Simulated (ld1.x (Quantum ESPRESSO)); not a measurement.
# Plane-wave convergence, TM potential for tantalum

| Property | Result |
| --- | --- |
| Element | Ta (Z = 73) |
| Generator | ld1.x (Quantum ESPRESSO) 7.5 |
| Type | norm-conserving Troullier–Martins (Kleinman–Bylander form) |
| Functional | LDA (PZ) |
| Relativity | fully relativistic |
| Frozen core | [Xe] 4f14 |
| Valence charge | 5 |
| Reference configuration | 5d3 6s1.5 6p0.5 |
| Partial waves | 6p (bound): rc 3.75 bohr; 5d (bound): rc 2.20 bohr; 6s (bound): rc 2.15 bohr |
| Local potential | the s channel |
| Core correction | a·sin(br)/r model core inside 2.00 bohr |

Open shells are filled in proportion to 2j + 1 (rel_dist='average').

The pseudo-atom Hamiltonian at the reference potential is diagonalised in spherical Bessel functions j_l(qr) that vanish at 20 bohr, with q² up to the cutoff. All-electron valence levels (Ry): 6p1/2 -0.1645, 6p3/2 -0.1286, 5d3/2 -0.3548, 5d5/2 -0.3104, 6s -0.4508.

Q: How do the lowest levels (Ry) of each channel move with the cutoff, and are there ghosts?

A:

```csv
cutoff (Ry),p1/2 #1,p3/2 #1,d3/2 #1,d5/2 #1,d5/2 #2,s #1,f #1,f #2,Σ f·Δε (mRy)
8,-0.1644,-0.1285,-0.0735,-0.0758,0.0530,-0.4248,0.0931,0.2083,799.1
12,-0.1645,-0.1286,-0.2018,-0.1914,0.0444,-0.4418,0.0931,0.2083,411.4
18,-0.1645,-0.1286,-0.3238,-0.2887,0.0412,-0.4484,0.0931,0.2082,80.0
25,-0.1645,-0.1286,-0.3502,-0.3075,0.0408,-0.4489,0.0931,0.2082,13.7
35,-0.1645,-0.1286,-0.3548,-0.3103,0.0407,-0.4504,0.0931,0.2082,0.9
45,-0.1645,-0.1286,-0.3548,-0.3104,0.0407,-0.4505,0.0931,0.2082,0.6
400,-0.1645,-0.1286,-0.3548,-0.3104,0.0407,-0.4508,0.0931,0.2082,0.0
```

Result: no extra level below or beside the all-electron valence levels (p1/2, p3/2, d3/2, d5/2, s, f tested); 10 mRy is reached at 30 Ry and 1 mRy at 35 Ry.

Cost: the run behind this took 2.4 s of wall time on one thread (processor not recorded).
